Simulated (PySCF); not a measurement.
Identify the unknown among the candidates.

All candidates are C4H6F4Si.

* Rotational structure: rotational constants A, B, C: 1.837, 0.974, 0.764 GHz [GFN2-xTB]
* Polarisability: 76.6 au [wB97X-D/def2-SVPD]
* UV, first state: lowest singlet excitation: 6.43 eV (193 nm, f = 0.001) [TDDFT wB97X-D/def2-SVPD]
* Triplet: lowest triplet excitation (Tamm–Dancoff): 5.49 eV [TDA wB97X-D/def2-SVPD]
* UV, strongest line: among the 8 lowest singlet transitions: S2 at 6.99 eV (177 nm, f = 0.195) [TDDFT wB97X-D/def2-SVPD]
* 1H NMR: chemical shifts (computed TMS as zero) by class: 5.57 (2 H), 1.11 (2 H), 1.11 (2 H) ppm [GIAO PBE0/pcSseg-1]
* 13C NMR: chemical shifts (computed TMS as zero) by class: 139.3 (1 C), 71.3 (1 C), -0.9 (2 C) ppm [GIAO PBE0/pcSseg-1]
* Dipole: 1.13 D [wB97X-D/def2-SVPD]
* NMR, other nuclei: isotropic shieldings of nuclei other than C and H, by class: 240 (3 F), 493 (1 F), 444 (1 Si) ppm [GIAO PBE0/pcSseg-1]

Electronic properties: PySCF, gas phase, density fitting. Levels stand in brackets. The structure is a single GFN2-xTB conformer in the gas phase; no vibrational or solvent corrections. NMR values are class means; diastereotopic atoms form classes of their own.

Question: Which candidate is it?
A. `C/C=C(\[SiH2]F)C(F)(F)F`
B. `FC[Si]1(C(F)(F)F)CC1`
C. `FC(F)(F)[C@@]1(F)C[C@@H]1[SiH3]`
D. `F/C=C\C[Si@@H](F)C(F)F`
E. `C/C=C(\CF)[Si](F)(F)F`

Answer: B. It is `FC[Si]1(C(F)(F)F)CC1`. Numbering: `[F:1][CH2:2][Si:3]1([C:4]([F:5])([F:6])[F:7])[CH2:8][CH2:9]1`. Its formula, C4H6F4Si, gives 1 degree of unsaturation: 1 ring and 0 π bonds in the structure found. 4 carbons fall into 3 classes; from least to most shielded: CF3 carbon [C4] (139.3 ppm), sp3 C–F carbon [C2] (71.3 ppm), ring sp3 carbon bound to silicon [C8/C9] (-0.9 ppm, 2 C). Hydrogen classes from least to most shielded: 2 H on an sp3 C–F carbon, C2 (5.57 ppm), 2 H on 2 like atoms (sp3 carbon bound to silicon), C8/C9 (1.11 ppm), 2 H on 2 like atoms (sp3 carbon bound to silicon), C8/C9 (1.11 ppm). The other shieldings belong to: 240 ppm, fluorine of a CF3 group [F5/F6/F7]; 493 ppm, alkyl fluorine [F1]; 444 ppm, four-coordinate silicon [Si3]. The optimised geometry has point group Cs and is an asymmetric top.

The others, at the same levels:
- `F/C=C\C[Si@@H](F)C(F)F` fails: it has 4 carbon classes against 3; its computed 13C shifts are 159.1 (1 C), 126.5 (1 C), 109.5 (1 C), 12.9 (1 C) ppm, 1H shifts are 6.94 (1 H), 6.41 (1 H), 5.16 (1 H), 5.03 (1 H), 2.35 (1 H), 2.10 (1 H) ppm and rotational constant A is 2.191 GHz (against 1.837 GHz).
- `C/C=C(\[SiH2]F)C(F)(F)F` fails: it has 4 carbon classes against 3; its computed 13C shifts are 159.8 (1 C), 133.7 (1 C), 132.3 (1 C), 21.8 (1 C) ppm, 1H shifts are 7.47 (1 H), 5.50 (2 H), 2.25 (3 H) ppm and lowest singlet excitation is 6.80 eV (182 nm, f = 0.212) (against 6.43 eV).
- `FC(F)(F)[C@@]1(F)C[C@@H]1[SiH3]` fails: it has 4 carbon classes against 3; its computed 13C shifts are 133.5 (1 C), 82.0 (1 C), 17.0 (1 C), 7.4 (1 C) ppm, 1H shifts are 4.05 (3 H), 1.40 (1 H), 1.11 (1 H), 0.72 (1 H) ppm and rotational constant A is 2.539 GHz (against 1.837 GHz).
- `C/C=C(\CF)[Si](F)(F)F` fails: it has 4 carbon classes against 3; its computed 13C shifts are 153.4 (1 C), 139.2 (1 C), 86.4 (1 C), 17.2 (1 C) ppm, 1H shifts are 6.63 (1 H), 5.38 (2 H), 1.78 (3 H) ppm and lowest singlet excitation is 6.79 eV (183 nm, f = 0.365) (against 6.43 eV).

Each candidate is one conformer, not necessarily the lowest. Dipoles, sizes and rotational constants follow the conformer. The torsions of the flexible species, by atom-mapped SMILES:
- `[F:1][CH2:2][Si:3]1([C:4]([F:5])([F:6])[F:7])[CH2:8][CH2:9]1`: F1–C2–Si3–C4 180°, C2–Si3–C4–F5 60°
- `[F:1]/[CH:2]=[CH:3]\[CH2:4][Si@@H:5]([F:6])[CH:7]([F:8])[F:9]`: C2–C3–C4–Si5 90°, C3–C4–Si5–F6 54°, C4–Si5–C7–F8 108°
- `[CH3:1]/[CH:2]=[C:3](\[SiH2:4][F:5])[C:6]([F:7])([F:8])[F:9]`: C2–C3–Si4–F5 -43°, C2–C3–C6–F7 -5°
- `[F:1][C:2]([F:3])([F:4])[C@@:5]1([F:6])[CH2:7][C@@H:8]1[SiH3:9]`: F1–C2–C5–F6 -179°
- `[CH3:1]/[CH:2]=[C:3](\[CH2:4][F:5])[Si:6]([F:7])([F:8])[F:9]`: C2–C3–C4–F5 179°, C2–C3–Si6–F7 0°

Cost: 9 timed runs behind this (inputs of 15 atoms) took 23 s to 2 min of wall time each (median 63 s), on one thread of Arm Neoverse V2 (where recorded). Among them: PBE0/pcSseg-1 NMR shielding (5 runs), 23 to 63 s each; TDDFT wB97X-D/def2-SVPD (3 runs), 1.9 to 2 min each. This isn't a like-for-like benchmark. Some hosts were shared, so the times are rough.
